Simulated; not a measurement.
The numbers below are computed, except where a source is named.
Initial-state core-level shifts of neutral curium when its valence configuration changes from [Rn] 5f7 6d1 7s2. Code: a radial shooting solver on a logarithmic mesh with Libxc functionals. Model: non-relativistic Kohn-Sham, PBEsol, spin-polarised, spherical densities, point nucleus; open shells are filled with parallel spins first (spin-orbit coupling, left out, can overturn this in heavy ions); relativity is left out, which matters for an element this heavy. Shifts are changes of the shell-averaged eigenvalues in eV (positive: less bound); the change of the density at the nucleus, which sets a Mossbauer isomer shift, is in e/bohr^3, on a base of 6.392e+05.

[
 {"valence": "5f7 6d1 7s1 7p1", "1s": "-0.744", "3s": "-0.749", "4f": "-0.749", "5p": "-0.745", "density at nucleus": "-7.70"},
 {"valence": "5f8 6d1 7s1", "1s": "+7.542", "3s": "+8.165", "4f": "+8.094", "5p": "+7.657", "density at nucleus": "-21.72"},
 {"valence": "5f8 6d1 7p1", "1s": "+6.497", "3s": "+7.124", "4f": "+7.051", "5p": "+6.614", "density at nucleus": "-29.01"},
 {"valence": "5f7 7s2 7p1", "1s": "-3.265", "3s": "-3.273", "4f": "-3.269", "5p": "-3.280", "density at nucleus": "+5.84"},
 {"valence": "5f7 6d0.5 7s2 7p0.5", "1s": "-1.631", "3s": "-1.635", "4f": "-1.633", "5p": "-1.640", "density at nucleus": "+2.81"},
 {"valence": "5f7 7s1 7p2", "1s": "-3.871", "3s": "-3.886", "4f": "-3.882", "5p": "-3.888", "density at nucleus": "-4.33"},
 {"valence": "5f7 6d3", "1s": "+4.024", "3s": "+4.044", "4f": "+4.044", "5p": "+4.082", "density at nucleus": "-19.88"},
 {"valence": "5f7 6d1.5 7s1.5", "1s": "+1.147", "3s": "+1.150", "4f": "+1.150", "5p": "+1.159", "density at nucleus": "-5.71"},
 {"valence": "5f8 7s2", "1s": "+5.574", "3s": "+6.196", "4f": "+6.122", "5p": "+5.656", "density at nucleus": "-12.55"}
]

Cost: 10 timed runs behind this took 0.25 to 0.3 s of wall time each (median 0.27 s), on one thread (processor not recorded).
